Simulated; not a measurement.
Reactions of CH$_{4}$ClNOSi, SMILES `NC(=O)[SiH2]Cl`.

Computed with an electronic-structure code on PBE0-D4/def2-TZVP structures; ΔE is electronic, products minus reactants. CCSD(T)/CBS is the MP2 limit (def2-TZVPP, def2-QZVPP) plus CCSD(T) − MP2 in def2-TZVPP, frozen cores. This one scheme is used for every species. Functionals use def2-TZVPP. For Ge outer-core shells are correlated without core-valence functions, which leaves a few kJ/mol of doubt a bond. Scalar relativity is left out up to krypton. One conformer a species, not always the lowest.

```json
{"reaction": "`NC(=O)[SiH2]Cl` + `[OH][GeH3]` → `Cl[SiH2][O][GeH3]` + `NC=O`", "PBE0-D4 (kcal/mol)": "-29.2", "PBE-D4 (kcal/mol)": "-26.6", "CCSD(T)/CBS(def2) (kcal/mol)": "-31.4"}
{"reaction": "`NC(=O)[SiH2]Cl` + `CO[SiH2]S` → `CO[SiH2]S[SiH2]Cl` + `NC=O`", "PBE0-D4 (kcal/mol)": "-19.6", "PBE-D4 (kcal/mol)": "-18.3", "CCSD(T)/CBS(def2) (kcal/mol)": "-19.1"}
{"reaction": "`NC(=O)[SiH2]Cl` + `CN[SiH2]O` → `CN([SiH2]O)[SiH2]Cl` + `NC=O`", "PBE0-D4 (kcal/mol)": "-16.9", "PBE-D4 (kcal/mol)": "-15.0", "CCSD(T)/CBS(def2) (kcal/mol)": "-18.1"}
{"reaction": "`NC(=O)[SiH2]Cl` + `CCC` → `CC(C)C(N)=O` + `[SiH3]Cl`", "PBE0-D4 (kcal/mol)": "1.7", "PBE-D4 (kcal/mol)": "3.7", "CCSD(T)/CBS(def2) (kcal/mol)": "0.7"}
{"reaction": "`NC(=O)[SiH2]Cl` + NH₃ → `NC(N)=O` + `[SiH3]Cl`", "PBE0-D4 (kcal/mol)": "-3.9", "PBE-D4 (kcal/mol)": "-1.5", "CCSD(T)/CBS(def2) (kcal/mol)": "-2.1"}
```

Largest T1 diagnostic: 0.016, for `NC=O`.

Wall-clock times of runs on species here (4 to 15 atoms): PBE0-D4/def2-TZVPP single point (13 runs), 0.3 to 7.5 s each on 2 to 4 threads, plus one NVIDIA H100 GPU for 3 of the runs; PBE0-D4/def2-TZVP vibrational analysis (10 runs), 7 s to 7.6 min each on 2 to 4 threads, plus one NVIDIA H100 GPU for 2 of the runs. They ran on various AMD EPYC, Arm Neoverse and Intel Xeon processors (where recorded). Some hosts and some GPUs were shared, and the program was a development build.
